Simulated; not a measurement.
# Nudged elastic band run: BCl$_{2}$FH$_{3}$N

Input file:

```yaml
crystal:
  periodic: [false, false, false]
  atoms:
    - { symbol: B, position_ang: [-0.026328, -0.284934, -0.254535] }
    - { symbol: F, position_ang: [0.045891, -0.328482, 1.102217] }
    - { symbol: Cl, position_ang: [1.500458, -0.314778, -1.171317] }
    - { symbol: "N", position_ang: [-1.273767, -0.226379, -0.890039] }
    - { symbol: H, position_ang: [-2.149173, -0.192133, -0.367249] }
    - { symbol: H, position_ang: [-1.376815, -0.17673, -1.902] }
    - { symbol: Cl, position_ang: [-0.048048, 2.959934, 1.802189] }
    - { symbol: H, position_ang: [0.140884, 1.677802, 1.897333] }
basis:
  gaussian: { orbitals: def2-SVP }
hamiltonian:
  xc: revpbe
neb:
  order_check: false
  images: 9
  f_tol: 0.05
  max_iterations: 60
  final_atoms:
    - { symbol: B, position_ang: [-0.01208289, 0.62390057, -0.57682402] }
    - { symbol: F, position_ang: [-0.0632424, -0.10296104, 2.41958334] }
    - { symbol: Cl, position_ang: [1.51510083, -0.16936611, -1.0005557] }
    - { symbol: "N", position_ang: [-1.25070789, 0.08132845, -0.92777558] }
    - { symbol: H, position_ang: [-1.33708945, -0.82473775, -1.38830358] }
    - { symbol: H, position_ang: [-2.13529893, 0.52271108, -0.67723608] }
    - { symbol: Cl, position_ang: [0.03841991, 2.21526674, 0.27972868] }
    - { symbol: H, position_ang: [0.05800282, 0.76815805, 2.08798194] }
  initial_path:
    images:
      - { positions_ang: [[-0.026328, -0.284934, -0.254535], [0.045891, -0.328482, 1.102217], [1.500458, -0.314778, -1.171317], [-1.273767, -0.226379, -0.890039], [-2.149173, -0.192133, -0.367249], [-1.376815, -0.17673, -1.902], [-0.048048, 2.959934, 1.802189], [0.140884, 1.677802, 1.897333]] }
      - { positions_ang: [[-0.02107315, -0.22812251, -0.20013995], [0.03399667, -0.25078717, 1.21902876], [1.5240116, -0.25889714, -1.11682026], [-1.28621999, -0.18682798, -0.86561467], [-2.12058921, -0.32183407, -0.42281197], [-1.41734931, 0.01149899, -1.80717089], [-0.01991952, 2.78195754, 1.56659758], [0.1202449, 1.56731235, 1.8435304]] }
      - { positions_ang: [[-0.0158183, -0.17131103, -0.14574489], [0.02210234, -0.17309233, 1.33584052], [1.5475652, -0.20301628, -1.06232352], [-1.29867298, -0.14727697, -0.84119034], [-2.09200543, -0.45153515, -0.47837495], [-1.45788362, 0.19972797, -1.71234178], [0.00820897, 2.60398108, 1.33100616], [0.09960581, 1.45682269, 1.7897278]] }
      - { positions_ang: [[-0.01056344, -0.11449954, -0.09134984], [0.01020801, -0.0953975, 1.45265228], [1.5711188, -0.14713542, -1.00782678], [-1.31112597, -0.10772595, -0.81676601], [-2.06342164, -0.58123622, -0.53393792], [-1.49841793, 0.38795696, -1.61751267], [0.03633745, 2.42600462, 1.09541474], [0.07896671, 1.34633304, 1.7359252]] }
      - { positions_ang: [[-0.00530859, -0.05768806, -0.03695478], [-0.00168632, -0.01770266, 1.56946404], [1.5946724, -0.09125455, -0.95333004], [-1.32357896, -0.06817494, -0.79234168], [-2.03483785, -0.71093729, -0.58950089], [-1.53895223, 0.57618595, -1.52268356], [0.06446594, 2.24802817, 0.85982333], [0.05832762, 1.23584338, 1.68212259]] }
      - { positions_ang: [[-5.374e-05, -0.00087657, 0.01744027], [-0.01358065, 0.05999217, 1.6862758], [1.61822601, -0.03537369, -0.8988333], [-1.33603195, -0.02862392, -0.76791736], [-2.00625407, -0.84063837, -0.64506387], [-1.57948654, 0.76441494, -1.42785445], [0.09259442, 2.07005171, 0.62423191], [0.03768852, 1.12535373, 1.62831999]] }
      - { positions_ang: [[-0.00245957, 0.12407886, -0.10141259], [-0.023513, 0.02740153, 1.83293731], [1.59760097, -0.06217217, -0.91917778], [-1.31896714, -0.00663345, -0.799889], [-1.87242114, -0.83745824, -0.79371181], [-1.69064902, 0.71607416, -1.27773077], [0.08175952, 2.09909471, 0.55533126], [0.04175138, 1.0539146, 1.72025238]] }
      - { positions_ang: [[-0.0048654, 0.24903429, -0.22026545], [-0.03344535, -0.00518911, 1.97959881], [1.57697594, -0.08897066, -0.93952226], [-1.30190233, 0.01535703, -0.83186064], [-1.73858822, -0.83427812, -0.94235975], [-1.8018115, 0.66773339, -1.1276071], [0.07092462, 2.12813772, 0.48643062], [0.04581424, 0.98247546, 1.81218477]] }
      - { positions_ang: [[-0.00727123, 0.37398972, -0.3391183], [-0.0433777, -0.03777975, 2.12626032], [1.5563509, -0.11576914, -0.95986674], [-1.28483751, 0.0373475, -0.86383229], [-1.6047553, -0.831098, -1.09100769], [-1.91297398, 0.61939262, -0.97748342], [0.06008971, 2.15718073, 0.41752997], [0.0498771, 0.91103632, 1.90411716]] }
      - { positions_ang: [[-0.00967706, 0.49894514, -0.45797116], [-0.05331005, -0.0703704, 2.27292183], [1.53572587, -0.14256762, -0.98021122], [-1.2677727, 0.05933798, -0.89580393], [-1.47092238, -0.82791787, -1.23965564], [-2.02413645, 0.57105185, -0.82735975], [0.04925481, 2.18622373, 0.34862932], [0.05393996, 0.83959719, 1.99604955]] }
      - { positions_ang: [[-0.01208289, 0.62390057, -0.57682402], [-0.0632424, -0.10296104, 2.41958334], [1.51510083, -0.16936611, -1.0005557], [-1.25070789, 0.08132845, -0.92777558], [-1.33708945, -0.82473775, -1.38830358], [-2.13529893, 0.52271108, -0.67723608], [0.03841991, 2.21526674, 0.27972868], [0.05800282, 0.76815805, 2.08798194]] }
```

Run as:

```bash
$ dft run input.yaml --threads 2 --pin off --max-ram 3072MiB --backend cpu --events-out ev --progress --plain --runs-dir out
```

Output, in part (warnings, iteration lines, the closing report on the highest movable image, with atoms numbered from 0):

```
NEB end point (image 0): max|allowed force component| = 8.462e-3 eV/Å (the criterion of neb.relax_end_points is 1.000e-2)
NEB end point (image 10): max|allowed force component| = 2.005e-2 eV/Å (the criterion of neb.relax_end_points is 1.000e-2)
NEB iter   1: max|band force component| = 9.616e0 eV/Å  barrier→ = 3.6192 eV  barrier← = 3.0125 eV  Δτ_max = 0.2000 Å  (306 SCF iters)
NEB iter   2: max|band force component| = 2.239e0 eV/Å  barrier→ = 2.0958 eV  barrier← = 1.4891 eV  Δτ_max = 0.1961 Å  (297 SCF iters)
NEB iter   3: max|band force component| = 1.651e0 eV/Å  barrier→ = 1.7653 eV  barrier← = 1.1586 eV  Δτ_max = 0.1511 Å  (281 SCF iters)
NEB iter   4: max|band force component| = 9.599e-1 eV/Å  barrier→ = 1.7312 eV  barrier← = 1.1245 eV  Δτ_max = 0.0837 Å  (274 SCF iters)
NEB iter   5: max|band force component| = 6.479e-1 eV/Å  barrier→ = 1.6973 eV  barrier← = 1.0906 eV  Δτ_max = 0.0717 Å  (256 SCF iters)
NEB iter   6: max|band force component| = 4.772e-1 eV/Å  barrier→ = 1.6720 eV  barrier← = 1.0654 eV  CI = image 6  Δτ_max = 0.1022 Å  (254 SCF iters)
NEB iter   7: max|band force component| = 7.447e-1 eV/Å  barrier→ = 1.7813 eV  barrier← = 1.1746 eV  CI = image 6  Δτ_max = 0.0529 Å  (264 SCF iters)
NEB iter   8: max|band force component| = 5.551e-1 eV/Å  barrier→ = 1.7712 eV  barrier← = 1.1645 eV  CI = image 6  Δτ_max = 0.0524 Å  (253 SCF iters)
NEB iter   9: max|band force component| = 3.225e-1 eV/Å  barrier→ = 1.7540 eV  barrier← = 1.1473 eV  CI = image 6  Δτ_max = 0.0525 Å  (250 SCF iters)
NEB iter  10: max|band force component| = 3.292e-1 eV/Å  barrier→ = 1.7403 eV  barrier← = 1.1336 eV  CI = image 6  Δτ_max = 0.0526 Å  (258 SCF iters)
NEB iter  11: max|band force component| = 2.676e-1 eV/Å  barrier→ = 1.7289 eV  barrier← = 1.1222 eV  CI = image 6  Δτ_max = 0.0526 Å  (256 SCF iters)
NEB iter  12: max|band force component| = 1.638e-1 eV/Å  barrier→ = 1.7202 eV  barrier← = 1.1135 eV  CI = image 6  Δτ_max = 0.0684 Å  (254 SCF iters)
NEB iter  13: max|band force component| = 6.741e-2 eV/Å  barrier→ = 1.7144 eV  barrier← = 1.1077 eV  CI = image 6  Δτ_max = 0.0359 Å  (258 SCF iters)
NEB iter  14: max|band force component| = 7.391e-2 eV/Å  barrier→ = 1.7129 eV  barrier← = 1.1062 eV  CI = image 6  Δτ_max = 0.0180 Å  (250 SCF iters)
NEB iter  15: max|band force component| = 4.951e-2 eV/Å  barrier→ = 1.7118 eV  barrier← = 1.1051 eV  CI = image 6  Δτ_max = 0.0180 Å  (250 SCF iters)
NEB iter  16: max|band force component| = 8.636e-2 eV/Å  barrier→ = 1.7105 eV  barrier← = 1.1038 eV  CI = image 6  Δτ_max = 0.0180 Å  (30 SCF iters)
NEB iter  17: max|band force component| = 9.462e-2 eV/Å  barrier→ = 1.7089 eV  barrier← = 1.1022 eV  CI = image 6  Δτ_max = 0.0360 Å  (254 SCF iters)
NEB iter  18: max|band force component| = 7.883e-2 eV/Å  barrier→ = 1.7053 eV  barrier← = 1.0986 eV  CI = image 6  Δτ_max = 0.0718 Å  (252 SCF iters)
NEB iter  19: max|band force component| = 4.854e-2 eV/Å  barrier→ = 1.6956 eV  barrier← = 1.0890 eV  CI = image 6  Δτ_max = 0.0718 Å  (250 SCF iters)
NEB iter  20: max|band force component| = 2.989e-1 eV/Å  barrier→ = 1.6821 eV  barrier← = 1.0754 eV  CI = image 6  Δτ_max = 0.0362 Å  (29 SCF iters)
NEB iter  21: max|band force component| = 3.138e-1 eV/Å  barrier→ = 1.6738 eV  barrier← = 1.0671 eV  CI = image 6  Δτ_max = 0.0360 Å  (248 SCF iters)
NEB iter  22: max|band force component| = 3.230e-1 eV/Å  barrier→ = 1.6643 eV  barrier← = 1.0576 eV  CI = image 6  Δτ_max = 0.0718 Å  (254 SCF iters)
NEB iter  23: max|band force component| = 3.468e-1 eV/Å  barrier→ = 1.6408 eV  barrier← = 1.0341 eV  CI = image 6  Δτ_max = 0.0363 Å  (250 SCF iters)
NEB iter  24: max|band force component| = 3.201e-1 eV/Å  barrier→ = 1.6272 eV  barrier← = 1.0205 eV  CI = image 6  Δτ_max = 0.0718 Å  (251 SCF iters)
NEB iter  25: max|band force component| = 2.995e-1 eV/Å  barrier→ = 1.5957 eV  barrier← = 0.9890 eV  CI = image 6  Δτ_max = 0.1429 Å  (250 SCF iters)
NEB iter  26: max|band force component| = 3.648e-1 eV/Å  barrier→ = 1.5207 eV  barrier← = 0.9140 eV  CI = image 6  Δτ_max = 0.1428 Å  (257 SCF iters)
NEB iter  27: max|band force component| = 5.120e-1 eV/Å  barrier→ = 1.4585 eV  barrier← = 0.8518 eV  CI = image 6  Δτ_max = 0.1425 Å  (256 SCF iters)
NEB iter  28: max|band force component| = 6.840e-1 eV/Å  barrier→ = 1.4573 eV  barrier← = 0.8506 eV  CI = image 6  Δτ_max = 0.1426 Å  (258 SCF iters)
NEB iter  29: max|band force component| = 8.012e-1 eV/Å  barrier→ = 1.5259 eV  barrier← = 0.9192 eV  CI = image 6  Δτ_max = 0.0719 Å  (272 SCF iters)
NEB iter  30: max|band force component| = 7.076e-1 eV/Å  barrier→ = 1.5081 eV  barrier← = 0.9014 eV  CI = image 6  Δτ_max = 0.0360 Å  (254 SCF iters)
NEB iter  31: max|band force component| = 5.013e-1 eV/Å  barrier→ = 1.4928 eV  barrier← = 0.8861 eV  CI = image 6  Δτ_max = 0.0717 Å  (255 SCF iters)
NEB iter  32: max|band force component| = 4.380e-1 eV/Å  barrier→ = 1.4809 eV  barrier← = 0.8742 eV  CI = image 6  Δτ_max = 0.0717 Å  (253 SCF iters)
NEB iter  33: max|band force component| = 4.448e-1 eV/Å  barrier→ = 1.4771 eV  barrier← = 0.8704 eV  CI = image 6  Δτ_max = 0.0717 Å  (257 SCF iters)
NEB iter  34: max|band force component| = 4.364e-1 eV/Å  barrier→ = 1.4758 eV  barrier← = 0.8691 eV  CI = image 6  Δτ_max = 0.1432 Å  (255 SCF iters)
NEB iter  35: max|band force component| = 4.006e-1 eV/Å  barrier→ = 1.4742 eV  barrier← = 0.8675 eV  CI = image 6  Δτ_max = 0.1432 Å  (254 SCF iters)
NEB iter  36: max|band force component| = 3.409e-1 eV/Å  barrier→ = 1.4729 eV  barrier← = 0.8662 eV  CI = image 6  Δτ_max = 0.1452 Å  (258 SCF iters)
NEB iter  37: max|band force component| = 4.048e-1 eV/Å  barrier→ = 1.4716 eV  barrier← = 0.8649 eV  CI = image 6  Δτ_max = 0.0718 Å  (256 SCF iters)
NEB iter  38: max|band force component| = 5.029e-1 eV/Å  barrier→ = 1.4713 eV  barrier← = 0.8646 eV  CI = image 6  Δτ_max = 0.0360 Å  (250 SCF iters)
NEB iter  39: max|band force component| = 2.526e-1 eV/Å  barrier→ = 1.4712 eV  barrier← = 0.8645 eV  CI = image 6  Δτ_max = 0.0714 Å  (256 SCF iters)
NEB iter  40: max|band force component| = 1.911e-1 eV/Å  barrier→ = 1.4711 eV  barrier← = 0.8645 eV  CI = image 6  Δτ_max = 0.0721 Å  (233 SCF iters)
NEB iter  41: max|band force component| = 4.739e-1 eV/Å  barrier→ = 1.4711 eV  barrier← = 0.8645 eV  CI = image 6  Δτ_max = 0.0350 Å  (208 SCF iters)
NEB iter  42: max|band force component| = 1.386e-1 eV/Å  barrier→ = 1.4711 eV  barrier← = 0.8645 eV  CI = image 6  Δτ_max = 0.0729 Å  (201 SCF iters)
NEB iter  43: max|band force component| = 1.848e-1 eV/Å  barrier→ = 1.4711 eV  barrier← = 0.8645 eV  CI = image 6  Δτ_max = 0.0361 Å  (193 SCF iters)
NEB iter  44: max|band force component| = 1.384e-1 eV/Å  barrier→ = 1.4711 eV  barrier← = 0.8645 eV  CI = image 6  Δτ_max = 0.0364 Å  (188 SCF iters)
NEB iter  45: max|band force component| = 1.574e-1 eV/Å  barrier→ = 1.4711 eV  barrier← = 0.8645 eV  CI = image 6  Δτ_max = 0.0180 Å  (184 SCF iters)
NEB iter  46: max|band force component| = 6.098e-2 eV/Å  barrier→ = 1.4711 eV  barrier← = 0.8645 eV  CI = image 6  Δτ_max = 0.0361 Å  (185 SCF iters)
NEB iter  47: max|band force component| = 7.000e-2 eV/Å  barrier→ = 1.4711 eV  barrier← = 0.8645 eV  CI = image 6  Δτ_max = 0.0180 Å  (184 SCF iters)
NEB iter  48: max|band force component| = 3.784e-2 eV/Å  barrier→ = 1.4711 eV  barrier← = 0.8645 eV  CI = image 6  Δτ_max = 0.0000 Å  (438 SCF iters)
Total energy: -29962.37664375 eV, -1101.0970324295 hartree
Atom 0 at    -0.039782     0.345075    -0.124837 Å, force     0.000115    -0.000047    -0.000065 eV/Å
Atom 1 at     0.114507    -0.285383     1.407419 Å, force    -0.000019     0.000026     0.000008 eV/Å
Atom 2 at     1.502263     0.170470    -1.003747 Å, force    -0.000085     0.000015     0.000050 eV/Å
Atom 3 at    -1.267166    -0.045467    -0.707958 Å, force     0.000127     0.000036     0.000079 eV/Å
Atom 4 at    -2.165428     0.138085    -0.261956 Å, force    -0.000057    -0.000026    -0.000029 eV/Å
Atom 5 at    -1.329971    -0.187939    -1.714830 Å, force    -0.000078    -0.000008    -0.000037 eV/Å
Atom 6 at    -0.095204     2.199231     0.916728 Å, force     0.000011     0.000027     0.000021 eV/Å
Atom 7 at     0.093883     0.780228     1.705780 Å, force    -0.000015    -0.000022    -0.000026 eV/Å
Dipole moment:    -0.459274    -0.120382    -0.043594 e Å
```

The run converged. The band force fell under the threshold earlier too, but the program's further tests of the path sent the band on. The profile has 2 maxima (images 6, 9) with wells between them (image 7): this band takes more than one step, which may be the mechanism or a detour left from its start path. A vibrational analysis at the climbing image gives one clearly imaginary mode, 569i cm⁻¹: a first-order saddle point. The orbitals stay closed-shell, which can raise the energy where a bond breaks towards radicals; this wasn't checked here.

Final band (atoms are numbered from 1 in the order of the input):

| image | path coordinate (Å) | energy (kJ/mol) | B1–F2 (Å) | Cl7–H8 (Å) | B1–Cl7 (Å) |
| --- | --- | --- | --- | --- | --- |
| 0 | 0.00 | 0.0 | 1.36 | 1.30 | 3.84 |
| 1 | 0.34 | 0.6 | 1.36 | 1.30 | 3.64 |
| 2 | 0.69 | 4.1 | 1.36 | 1.30 | 3.37 |
| 3 | 1.03 | 15.7 | 1.37 | 1.31 | 3.06 |
| 4 | 1.38 | 44.9 | 1.39 | 1.33 | 2.72 |
| 5 | 1.72 | 103.1 | 1.48 | 1.42 | 2.38 |
| 6 | 2.06 | 141.9 | 1.66 | 1.63 | 2.13 |
| 7 | 3.63 | 59.7 | 3.22 | 2.34 | 1.80 |
| 8 | 5.20 | 95.6 | 3.20 | 2.33 | 1.81 |
| 9 | 6.77 | 103.7 | 3.18 | 2.69 | 1.80 |
| 10 | 8.34 | 58.5 | 3.08 | 2.32 | 1.81 |

Run time: 3.6 min on 2 threads of AMD EPYC 9R45 96-Core Processor (Zen 5), on a shared host, peak memory 0.15 GiB.
